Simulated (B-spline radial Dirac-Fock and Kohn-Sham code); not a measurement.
Method: Dirac-Fock (average of configuration) total-energy differences with a finite nucleus, the Breit interaction including its frequency dependence, and self-energy and vacuum-polarisation corrections. Computed with a radial finite-basis atomic code. Free atoms and ions in their tabulated ground configurations, energies from the vacuum level.

Task: Order these levels by binding energy, lowest first.
A. Rf 5d5/2
B. Md⁴⁺ 5d5/2
C. Au⁶⁺ 5s
D. Ni⁴⁺ 3p1/2
E. W⁶⁺ 5s
F. Ir⁴⁺ 4d5/2

Result: D (149.7 eV), E (166.6 eV), A (178.5 eV), B (201.2 eV), C (212.0 eV), F (360.3 eV).
